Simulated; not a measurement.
**Energy profile**

The step: CH₈OSi₂ ([CH3][SiH]([OH])[SiH3]) → Si₂H₄O ([O][SiH][SiH3]) + CH₄; bonds formed: C2–H4; bonds broken: Si1–C2, O3–H4 (atoms numbered as in the saddle structure below).

```
12
angstrom
Si -0.9030 -0.2512 0.3563
C 1.0693 -0.6817 1.0073
O -1.2506 -1.7797 0.2382
H 0.0940 -1.5218 0.6844
H -1.4189 0.5666 1.4964
Si -0.5090 1.1147 -1.5162
H 1.3712 -1.2923 1.8632
H 1.8114 -0.7318 0.2129
H 1.0325 0.3438 1.4029
H 0.3615 0.4084 -2.4919
H -1.8102 1.4433 -2.1575
H 0.1516 2.3817 -1.0959
```

Electronic energies by CCSD(T) at an estimated basis limit (MP2 extrapolated from triple and quadruple zeta, plus CCSD(T) − MP2 in triple zeta), on PBE0-D4/def2-TZVP structures; CH8OSi2, closed shell; no counterpoise correction. Program: an electronic-structure code. Basis: def2-TZVPP and def2-QZVPP. Cores are frozen in the correlated methods. Extrapolation: Hartree–Fock as exp(−7.88 √X), correlation as X^−2.97.

Q: Give the profile in kJ/mol, counted from the start structure. (To be estimated.)

A: The calculation gives:
```
                                                                                                                     point  kJ/mol
                                                                                                           start structure     0.0
                                                                                                                    saddle   289.4
                                                                                                             end structure   167.5
separated: Si2H4O (linked as [O][SiH][SiH3]; Si1, O3, H5, Si6, H10, H11, H12; singlet) + CH4 (C2, H4, H7, H8, H9; singlet)   175.9
```

The T1 diagnostic stays at or below 0.021.

For scale, one of the runs: CCSD(T)/def2-TZVPP, 258 basis functions (an equivalent command: `dft run in.yaml --threads 4`). Time: 110 s of wall clock on 4 CPU threads; the host was shared. Peak host memory: 5.6 GiB.
